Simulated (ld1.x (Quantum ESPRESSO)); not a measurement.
**Logarithmic derivatives: ruthenium (Ru), TM**

ld1.x (Quantum ESPRESSO) 7.5 input, shortened:

```
&input
   title='Ru', zed=44., rel=2, dft='PBE', iswitch=3,
   config='[Kr] 4d7.5 5s0.5 5p0', rel_dist='average'
 /
 &inputp
   pseudotype=2, tm=.true., lloc=2,
   nlcc=.true., rcore=0.70
 /
3
4S  1  0   2.00   0.00  1.50  1.50  0.0
4P  2  1   6.00   0.00  1.10  1.10  0.0
4D  3  2   7.50   0.00  1.40  1.40  0.0
 &test
   configts(1)='4s2 4p6 4d7.5 5s0.5 5p0'
 /
```

Open shells are filled in proportion to 2j + 1 (rel_dist='average').

Occupied shells without a wave of their own: 5s. They enter only through the test configuration that unscreens the potential, and ld1.x also counts them in the model core charge.

The phase is arctan(r·u′/u) with u = r·R(r), unwrapped; energies in Ry, scanned from -8 to 5 Ry. A pole is an energy at which the radial function vanishes at the test radius. The pseudo phase is shifted by a multiple of π to meet the all-electron one at the reference energy, and phase errors are pseudo minus all-electron; the curves can meet again beyond the range given. Levels narrower than the energy grid can be missing from the lists of poles.

Task: For each channel, where are the poles, and over which energies does the pseudopotential scatter like the atom?

Result:

```json
{"channel": "s", "radius (bohr)": "1.64", "reference energy (Ry)": "-5.50", "poles, all-electron": "-4.49", "poles, pseudo": "-4.50", "unbroken range about the reference energy with phases within 0.05 rad": "below 0.6", "phase error 1 Ry above the reference energy (rad)": "-0.001"}
{"channel": "p1/2", "radius (bohr)": "1.64", "reference energy (Ry)": "-3.48", "poles, all-electron": "-2.07", "poles, pseudo": "-2.07", "unbroken range about the reference energy with phases within 0.05 rad": "the whole range", "phase error 1 Ry above the reference energy (rad)": "+0.000"}
{"channel": "p3/2", "radius (bohr)": "1.64", "reference energy (Ry)": "-3.23", "poles, all-electron": "-1.67", "poles, pseudo": "-1.67", "unbroken range about the reference energy with phases within 0.05 rad": "the whole range", "phase error 1 Ry above the reference energy (rad)": "-0.000"}
{"channel": "d3/2", "radius (bohr)": "1.64", "reference energy (Ry)": "-0.32", "poles, all-electron": "2.48", "poles, pseudo": "2.52", "unbroken range about the reference energy with phases within 0.05 rad": "the whole range", "phase error 1 Ry above the reference energy (rad)": "+0.010"}
{"channel": "d5/2", "radius (bohr)": "1.64", "reference energy (Ry)": "-0.29", "poles, all-electron": "2.56", "poles, pseudo": "2.52", "unbroken range about the reference energy with phases within 0.05 rad": "the whole range", "phase error 1 Ry above the reference energy (rad)": "-0.007"}
```

A Bessel basis up to 400 Ry misses an occupied level by 0.03 Ry, so cutoffs and ghosts were not judged. ld1.x takes every shell without a wave as core, so the model core holds the 5s electrons as well and exchange and correlation see them twice. This cancels in the reference configuration, but the file is broken for other ones, and its errors say nothing about a proper core correction.

Phases in the p3/2 channel:

```csv
E (Ry),all-electron,pseudo
-8.00,1.285,1.285
-7.76,1.275,1.275
-7.52,1.265,1.265
-7.28,1.253,1.253
-7.04,1.239,1.239
-6.80,1.224,1.224
-6.56,1.206,1.206
-6.32,1.185,1.185
-6.08,1.159,1.159
-5.84,1.128,1.128
-5.60,1.089,1.089
-5.36,1.039,1.039
-5.12,0.971,0.971
-4.88,0.877,0.877
-4.64,0.738,0.737
-4.40,0.522,0.521
-4.16,0.187,0.186
-3.92,-0.258,-0.259
-3.68,-0.681,-0.681
-3.44,-0.978,-0.979
-3.20,-1.169,-1.169
-2.96,-1.294,-1.294
-2.72,-1.380,-1.380
-2.48,-1.443,-1.443
-2.24,-1.491,-1.491
-2.00,-1.529,-1.529
-1.76,-1.561,-1.561
-1.52,-1.587,-1.587
-1.28,-1.610,-1.610
-1.04,-1.630,-1.630
-0.80,-1.648,-1.648
-0.56,-1.665,-1.665
-0.32,-1.680,-1.680
-0.08,-1.695,-1.695
0.16,-1.709,-1.709
0.40,-1.722,-1.723
0.64,-1.736,-1.736
0.88,-1.749,-1.750
1.12,-1.762,-1.763
1.36,-1.776,-1.777
1.60,-1.790,-1.791
1.84,-1.804,-1.806
2.08,-1.819,-1.821
2.32,-1.836,-1.837
2.56,-1.853,-1.855
2.80,-1.871,-1.874
3.04,-1.891,-1.894
3.28,-1.913,-1.917
3.52,-1.937,-1.942
3.76,-1.964,-1.970
4.00,-1.995,-2.002
4.24,-2.030,-2.038
4.48,-2.070,-2.080
4.72,-2.116,-2.130
4.96,-2.171,-2.188
```

Time and hardware: the calculation behind this took 1.5 s of wall time on one thread (processor not recorded).
